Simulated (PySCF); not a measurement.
C2HCl2, SMILES Cl[C]=CCl (connectivity only; charge and spin as stated), charge +1, multiplicity 1.

Geometry optimised at B3LYP-D3(BJ)/def2-SVP. The multiplicity is an assumed one; other spin states were not compared. The isomer is the one that the SMILES or the coordinates give; other isomers of the formula were not compared.

Level of theory: PySCF with HF/def2-TZVPD.

Isolated molecule, no solvent.

Computed frontier levels, gap, dipole moment and polarisability:
| Quantity | Value |
|---|---|
| highest occupied level | -16.73 eV |
| lowest empty level | -6.04 eV |
| orbital gap | 10.69 eV |
| dipole moment about the centre of nuclear charge | 0.601 e·Å |
| mean static polarisability | 47.0 bohr³ (6.96 Å³) |
| polarisability, principal values | 30.0, 36.3, 74.7 bohr³ |
